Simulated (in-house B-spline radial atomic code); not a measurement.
Checks on a self-consistent run for At⁴⁺, [Xe] 4f14 (5d3/2)3 (5d5/2)6 6s2 6p2. Level of theory: Dirac-Hartree-Fock, average of the jj configuration, Fermi nucleus of rms radius 5.53912 fm; calculated with an all-electron radial atomic-structure program (B-spline basis).

| orbital | q | ε (Eh) | <1/r> | <r²> | small-component weight |
| --- | --- | --- | --- | --- | --- |
| 1s1/2 | 2 | -3543.93485 | 107.136 | 0.000325272 | 0.10609 |
| 2s1/2 | 2 | -649.72240 | 26.6754 | 0.00485151 | 0.024652 |
| 2p1/2 | 2 | -623.76324 | 26.583 | 0.00340414 | 0.024716 |
| 2p3/2 | 4 | -528.08639 | 20.7913 | 0.00457674 | 0.021518 |
| 3s1/2 | 2 | -162.69450 | 9.77974 | 0.0313262 | 0.0083692 |
| 3p1/2 | 2 | -151.00469 | 9.67566 | 0.0284404 | 0.0083019 |
| 3p3/2 | 4 | -129.17724 | 8.16212 | 0.0346578 | 0.0073821 |
| 3d3/2 | 4 | -110.35849 | 8.04322 | 0.0263832 | 0.0072369 |
| 3d5/2 | 6 | -105.81573 | 7.71488 | 0.0280579 | 0.0069938 |
| 4s1/2 | 2 | -41.24934 | 4.15164 | 0.14865 | 0.0029044 |
| 4p1/2 | 2 | -36.07936 | 4.03912 | 0.15031 | 0.0028053 |
| 4p3/2 | 4 | -30.56296 | 3.53855 | 0.178861 | 0.0024804 |
| 4d3/2 | 4 | -22.17839 | 3.33945 | 0.183892 | 0.0022649 |
| 4d5/2 | 6 | -21.15333 | 3.2286 | 0.193194 | 0.0021802 |
| 4f5/2 | 6 | -10.17840 | 2.90992 | 0.201942 | 0.0018165 |
| 4f7/2 | 8 | -9.93909 | 2.86564 | 0.207767 | 0.0017788 |
| 5s1/2 | 2 | -9.61427 | 1.74642 | 0.70223 | 0.00080521 |
| 5p1/2 | 2 | -7.62481 | 1.63416 | 0.78727 | 0.00072451 |
| 5p3/2 | 4 | -6.54633 | 1.45461 | 0.942731 | 0.00062011 |
| 5d3/2 | 3 | -3.65407 | 1.22587 | 1.30116 | 0.00046057 |
| 5d5/2 | 6 | -3.50438 | 1.18148 | 1.38033 | 0.000432 |
| 6s1/2 | 2 | -2.40431 | 0.72114 | 3.63203 | 0.00018096 |
| 6p1/2 | 0.66667 | -1.91991 | 0.638454 | 4.53568 | 0.00014482 |
| 6p3/2 | 1.3333 | -1.74247 | 0.581368 | 5.33292 | 0.00012507 |

Electron-electron repulsion V_ee = 8202.9711 hartree.

Task: What total energy follows from the eigenvalues?

Result: The eigenvalues count the repulsion twice, so E = Σqε - V_ee = -14701.812 - 8202.971 = -22904.783 hartree; the run printed -22904.783.

Task: Does the Dirac virial theorem hold?

Result: For a point nucleus E = -2c²Σq·w, with w the small-component weight. Here Σq·w = 0.60952 and c = 137.0360, so the ratio E/(-2c²Σq·w) is 1.000547; the finite nucleus accounts for the departure from 1.

Task: What diamagnetic shielding (Lamb formula) and susceptibility (Langevin formula) do the radii give?

Result: σ = (α²/3)Σq<1/r> = 683.614/(3·137.036²) = 12134 ppm, and χ = -0.79199×10⁻⁶·Σq<r²> = -34.04×10⁻⁶ cm³/mol with Σq<r²> = 42.983 bohr². Both are non-relativistic formulas without the paramagnetism of open shells; for so heavy an element the full relativistic shielding is larger by tens of per cent and can be twice as large.

Timing: the calculation behind this needed 1.6 s of wall time on one thread (processor not recorded).
